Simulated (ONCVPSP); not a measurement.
# PBE ONCV dataset for antimony (Sb), fully relativistic all-electron reference.

```
Element                 : antimony (Sb)
Generator               : ONCVPSP 4.0.1
Type                    : optimised norm-conserving Vanderbilt (ONCV)
Functional              : PBE
Relativity              : fully relativistic
Frozen core             : [Kr] 4d10
Valence charge          : 5
Reference configuration : 5s2 5p3
Partial waves           : 5s: rc 1.45 bohr, ncon 3, nbas 7, qcut 5.8 1/bohr, 3 projectors, debl 0.3 Ha; 5p: rc 1.85 bohr, ncon 5, nbas 9, qcut 4.6 1/bohr, 2 projectors, debl 3.4 Ha
Local potential         : polynomial inside 1.40 bohr (lpopt 2, dvloc0 1 Ha)
Core correction         : Teter function, fcfact 2.75, rcfact 1.4
```

Open shells are filled in proportion to 2j + 1.

All-electron outer shells of the reference configuration (PBE, scalar-relativistic, ld1.x):

| shell | level (eV) | outermost node (bohr) | outermost maximum (bohr) |
| --- | --- | --- | --- |
| 4p | -101.79 | 0.39 | 0.76 |
| 4d | -33.51 | 0.38 | 0.84 |
| 5s | -12.83 | 0.95 | 1.90 |
| 5p | -4.83 | 1.04 | 2.35 |

(1) Does this generation succeed?

Answers

(1) No. ONCVPSP 4.0.1 stopped with "ERROR pspot: first pseudo wave function has node, program will stop": the optimised pseudo-wave of the first projector has a node, so the radial equation cannot be inverted for a potential. It happened in the s channel.

Cost: the ONCVPSP run behind this lasted 0.44 s of wall time on one thread (processor not recorded).
